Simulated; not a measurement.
C2H6BClF2O, singlet, at a GFN2-xTB geometry, atoms displaced at random by about 0.08 Å a coordinate; HF/STO-3G, gradient.

Input for the program:
Input:
```yaml
crystal:
  periodic: [false, false, false]
  atoms:
    - {symbol: B, position_ang: [0.36166767, 0.55922661, 0.44896585]}
    - {symbol: F, position_ang: [1.48587727, 1.14434322, 0.22170810]}
    - {symbol: F, position_ang: [0.12379222, 0.67151029, 1.72724892]}
    - {symbol: Cl, position_ang: [-1.09758290, 1.33737267, -0.65467636]}
    - {symbol: C, position_ang: [0.90051384, -1.41376652, -1.31861472]}
    - {symbol: O, position_ang: [0.31683638, -0.96004803, 0.17261178]}
    - {symbol: C, position_ang: [-0.87378620, -1.72527978, 0.51731054]}
    - {symbol: H, position_ang: [0.03283756, -1.10419904, -1.99528866]}
    - {symbol: H, position_ang: [1.66602091, -0.93202513, -1.59525573]}
    - {symbol: H, position_ang: [0.80061702, -2.36815874, -1.36467575]}
    - {symbol: H, position_ang: [-0.69534151, -2.84093155, 0.28114046]}
    - {symbol: H, position_ang: [-1.54182770, -1.66074289, 0.04864171]}
    - {symbol: H, position_ang: [-0.91994367, -1.58766812, 1.41381476]}
basis:
  gaussian:
    orbitals: STO-3G
hamiltonian:
  xc: hf
output: {forces: true}
```

Output, abridged:

```
Functional definition: HF
616 factors; integrals over basis functions are off by at most 5.4e-5 eV
mean field evaluation 1: about -22502.4498 eV, gradient 3.2e1 eV
mean field evaluation 2: about -22502.7491 eV, gradient 3.2e1 eV
mean field evaluation 4: about -22506.5462 eV, gradient 1.8e0 eV
mean field evaluation 8: about -22506.5595 eV, gradient 1.0e-4 eV
mean field -22506.55948916 eV, -827.1008057325 hartree, gradient 7.6e-6 eV, S^2 0.000000; 0 other end points of the search recorded, 0 dependent functions left out
the calculation of the forces begins
reference -22506.55948916 eV, -827.1008057325 hartree; 33, 33 occupied and 12, 12 virtual orbitals, 616 factors
Total energy: -22506.55948916 eV, -827.1008057325 hartree
Atom 0 at     0.361668     0.559227     0.448966 Å, force    -2.498099     1.970714     0.574900 eV/Å
Atom 1 at     1.485877     1.144343     0.221708 Å, force     3.080102     0.307689    -2.615269 eV/Å
Atom 2 at     0.123792     0.671510     1.727249 Å, force    -1.941808    -0.567773     2.543186 eV/Å
Atom 3 at    -1.097583     1.337373    -0.654676 Å, force     0.866232    -0.894753     0.442338 eV/Å
Atom 4 at     0.900514    -1.413767    -1.318615 Å, force   -13.875438     5.448281     5.556085 eV/Å
Atom 5 at     0.316836    -0.960048     0.172612 Å, force     2.751998    -2.781752    -7.008973 eV/Å
Atom 6 at    -0.873786    -1.725280     0.517311 Å, force    23.606369    -8.430858     1.004346 eV/Å
Atom 7 at     0.032838    -1.104199    -1.995289 Å, force     1.636080     0.189083     1.097195 eV/Å
Atom 8 at     1.666021    -0.932025    -1.595256 Å, force     8.502039     4.499370    -1.822111 eV/Å
Atom 9 at     0.800617    -2.368159    -1.364676 Å, force     0.883547    -8.504719     0.373220 eV/Å
Atom 10 at    -0.695342    -2.840932     0.281140 Å, force     0.722408     2.192616     1.362753 eV/Å
Atom 11 at    -1.541828    -1.660743     0.048642 Å, force   -21.814029     4.771324   -14.832016 eV/Å
Atom 12 at    -0.919944    -1.587668     1.413815 Å, force    -1.919401     1.800778    13.324346 eV/Å
Dipole moment:     0.322625    -1.607456    -0.313465 e Å
```
